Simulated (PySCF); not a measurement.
# Fm⁷⁴⁺ (fermium, charge +74) across methods

[Ar] 3d8, high-spin 3F determinant. Computed with PySCF 2.14 in an uncontracted even-tempered set (16 s from 25 bohr⁻², ratio 2.5; 10 p from 33 bohr⁻², ratio 2.5; 7 d from 33 bohr⁻², ratio 2.5; 4 f from 130 bohr⁻², ratio 2.7; 3 g from 190 bohr⁻², ratio 2.7), with the non-relativistic Hamiltonian (point nucleus).

```tsv
method	E (hartree)	mean ε 3p β (eV)	mean ε 3d α (eV)	mean ε 3d β (eV)	Σ⟨r²⟩ (bohr²)	⟨S²⟩
r2SCAN	-25724.68	-9986.4	-9525.4	-9511.0	0.3603	2.000
PBE	-25723.30	-9974.8	-9515.2	-9500.5	0.3604	2.000
UHF	-25723.53618	-10079.8	-9618.9	-9598.4	0.3603	2.000
BP86	-25725.53	-9975.8	-9515.7	-9501.5	0.3604	2.000
M06-L	-25724.42	-9987.2	-9527.5	-9511.5	0.3602	2.000
PBE0	-25723.73	-10001.6	-9541.6	-9525.5	0.3604	2.000
LDA	-25711.33	-9972.5	-9513.6	-9497.4	0.3606	2.000
```

A non-relativistic calculation at this Z misses sizeable relativistic shifts. Spin-orbit coupling is strong in this species (close to jj coupling), so the high-spin LS determinant is a model state, not a physical level.
